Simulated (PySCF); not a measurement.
A species of formula C4H7NSi has this rotational fingerprint, computed with PySCF 2.14.0, PBE0-D3(BJ)/def2-SVP geometry optimisation, gas phase:

```
Rotational constants : A = 3829, B = 2091, C = 1478 MHz
Dipole components    : |μa| = 0.35 D, |μb| = 0.14 D, |μc| = 0.73 D
Inertial defect      : -31.62 u·Å²
κ                    : -0.48
```

Question: Which structure is it? (One computed conformer of each.)
A. `[CH:1]#[C:2][Si@@H:3]([CH3:4])[N:5]=[CH2:6]` with C2–Si3–N5–C6 117°
B. `[NH2:1][SiH:2]1[CH:3]=[CH:4][CH:5]=[CH:6]1` with H–N1–Si2–C3 166° and -53°
C. `[CH2:1]=[N:2][SiH2:3][C:4]#[C:5][CH3:6]` with C1–N2–Si3–C4 0°

Answer: A. It is C#C[Si@@H](C)N=C, an asymmetric top, point group C1. The candidates at the same level (rigid rotor, commonest isotopes):

| SMILES | A (MHz) | B (MHz) | C (MHz) | μa (D) | μb (D) | μc (D) | Δ (u·Å²) | point group | rotor |
| --- | --- | --- | --- | --- | --- | --- | --- | --- | --- |
| C=N[SiH2]C#CC | 5835 | 1389 | 1145 | 2.61 | 1.59 | 0.00 | -9.17 | near Cs | asymmetric top |
| N[SiH]1C=CC=C1 | 5687 | 2495 | 1949 | 0.40 | 0.65 | 1.06 | -32.11 | – | asymmetric top |
| C#C[Si@@H](C)N=C | 3829 | 2091 | 1478 | 0.35 | 0.14 | 0.73 | -31.62 | C1 | asymmetric top |

`C=N[SiH2]C#CC` has A 52 % too high; `N[SiH]1C=CC=C1` has A 49 % too high. No structure here is proved a minimum.

Timing: 3 timed runs behind this (PBE0-D3(BJ)/def2-SVP geometry optimisation; inputs of 13 atoms) needed 36 to 84 s of wall time each, on one thread of various Arm Neoverse processors. The hosts were shared, so the times are rough.
